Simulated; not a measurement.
Species: the thorium ion Th3+. Configuration: [Rn] 5f1. All-electron calculation, scalar-relativistic Kohn-Sham, r2SCAN, spin-polarised, spherical densities, finite nucleus; open shells are filled with parallel spins first (spin-orbit coupling, left out, can overturn this in heavy ions); meta-GGA in the generalised Kohn-Sham scheme; Fermi nuclear charge, rms radius 5.7848 fm. Program: a radial shooting solver on a logarithmic mesh with Libxc functionals.

Local quantities along the radius. ELF = 1/(1 + alpha^2) is the electron localisation function; alpha = (tau - tau_W)/tau_unif compares the Pauli kinetic energy density with that of the uniform gas (summed over spins). tau is taken from the large components.

```
   r/bohr * ELF (the largest magnitude, 1, reaches the edge; | marks zero)
0.0008626 |                                                      *
  0.00116 |                                                      *
 0.001559 |                                                      *
 0.002096 |                                                      *
 0.002796 |                                                      *
 0.003759 |                                                      *
 0.005054 |                                                      *
 0.006795 |                                                     *
 0.009136 |                                                 *
  0.01219 |                                       *
  0.01638 |                      *
  0.02203 |                  *
  0.02961 |                              *
  0.03982 |                                        *
   0.0531 |                                   *
   0.0714 |                   *
  0.09599 |                          *
   0.1291 |                                      *
   0.1721 |                         *
   0.2314 |                   *
   0.3111 |                                      *
   0.4183 |                              *
   0.5624 |                 *
   0.7501 |                                  *
    1.009 |                           *
    1.356 |                    *
    1.823 |                                     *
    2.451 |                                 *
    3.269 |       *
    4.395 *
    5.909 *
```

On this mesh the ELF has minima near r = 0.019, 0.082, 0.20, 0.56, 1.2 bohr, which separate the shells, and maxima near 0.040 (0.74), 0.13 (0.71), 0.36 (0.70), 0.75 (0.64), 2.1 (0.71).

Self-consistent cycle (total energy in hartree, residual of the potential): 1: -26409.59908, 2e+01; 2: -26429.46371, 1e+01; 3: -26435.06306, 1e+00; 4: -26435.28070, 5e-01; 5: -26435.30304, 1e-01; 6: -26435.32438, 2e-02; 7: -26435.32475, 3e-04; 8: -26435.32475, 2e-04; 9: -26435.32475, 1e-05; 10: -26435.32475, 7e-06.

Cost: the calculation behind this took 0.25 s (wall time) on one thread (processor not recorded).
